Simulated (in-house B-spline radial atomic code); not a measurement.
Response of Fl²⁺ as one setting changes: the share of exact exchange in a PBE hybrid. A dash marks a strongly mixed or unbound state. Computed with an all-electron radial atomic-structure program (B-spline basis): linear response of the closed shell [Rn] 5f14 6d10 7s2 with the functional's adiabatic kernel; scalar-relativistic (spin-free one-electron X2C), finite nucleus, no spin-orbit coupling, no double excitations, S, P, D and F terms only; shells from n = 5 respond. Only terms of natural parity with L up to 3 were computed.

The configuration is carried over from the isoelectronic series.

Spin-orbit coupling is strong here, so these LS terms don't match observed levels.

```
share of exact exchange in a PBE hybrid  lowest 1P (eV)  lowest 3P, Tamm-Dancoff (eV)  minus highest occupied level (eV)  α (bohr³)
                                      0  7s → 7p 14.781                7s → 7p 13.254                              30.34      12.49
                                    0.1  7s → 7p 14.815                7s → 7p 13.205                              30.81      12.52
                                    0.2  7s → 7p 14.845                7s → 7p 13.156                              31.29      12.55
                                    0.3  7s → 7p 14.871                7s → 7p 13.106                              31.76      12.58
                                    0.4  7s → 7p 14.894                7s → 7p 13.055                              32.24      12.61
                                    0.5  7s → 7p 14.913                7s → 7p 13.004                              32.71      12.65
                                    0.6               ?                             ?                                  ?          ?
                                    0.7  7s → 7p 14.939                7s → 7p 12.899                              33.66      12.73
                                    0.8               ?                             ?                                  ?          ?
                                    0.9  7s → 7p 14.951                7s → 7p 12.791                              34.60      12.83
                                      1  7s → 7p 14.951                7s → 7p 12.737                              35.07      12.88
```

Question: What belongs in the row for 0.8?

Answer: lowest 1P (eV): 7s → 7p 14.947; lowest 3P, Tamm-Dancoff (eV): 7s → 7p 12.846; minus highest occupied level (eV): 34.13; α (bohr³): 12.78.

Question: What belongs in the row for 0.6?

Answer: lowest 1P (eV): 7s → 7p 14.928; lowest 3P, Tamm-Dancoff (eV): 7s → 7p 12.952; minus highest occupied level (eV): 33.18; α (bohr³): 12.69.

Timing: 11 timed runs behind this took 3.2 to 4.2 s of wall time each (median 4 s), on one thread of Intel Xeon Platinum 8488C (Sapphire Rapids). The hosts were shared with other jobs.
